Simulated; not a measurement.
No+, configuration [Rn] 5f14 6d1 (not the ground configuration).

Calculated with a radial shooting solver on a logarithmic mesh with Libxc functionals: scalar-relativistic Kohn-Sham, B86b exchange with PBE correlation, spin-unpolarised, spherical densities, point nucleus.

Energy parts (hartree):
total: -36594.2138
kinetic: 45549.8092
electron-nucleus: -94959.8181
Hartree: 13390.0171
exchange-correlation: -574.2220

Orbitals (lengths in bohr, moments of r in powers of bohr; <r^-3> diverges for s and p1/2):
| orbital | occ. | eigenvalue (hartree) | <r^-3> |
|---|---|---|---|
| 1s | 2 | -5530.499 | - |
| 2s | 2 | -1077.607 | - |
| 2p | 6 | -854.8092 | 74860 |
| 3s | 2 | -280.7176 | - |
| 3p | 6 | -220.3812 | 18930 |
| 3d | 10 | -176.8827 | 1885 |
| 4s | 2 | -75.68895 | - |
| 4p | 6 | -56.10880 | 5253 |
| 4d | 10 | -39.52811 | 486.2 |
| 4f | 14 | -22.97813 | 112.7 |
| 5s | 2 | -17.64664 | - |
| 5p | 6 | -11.34436 | 1377 |
| 5d | 10 | -5.61674 | 107.5 |
| 6s | 2 | -2.58309 | - |
| 6p | 6 | -1.17357 | 193.6 |
| 5f | 14 | -0.44401 | 13.12 |
| 6d | 1 | -0.20628 | 3.775 |

The highest occupied level is 6d at -5.613 eV. The density falls to 0.001 e/bohr^3 at r = 4.08 bohr.

Run time: the run behind this took 0.25 s (wall time) on one thread (processor not recorded).
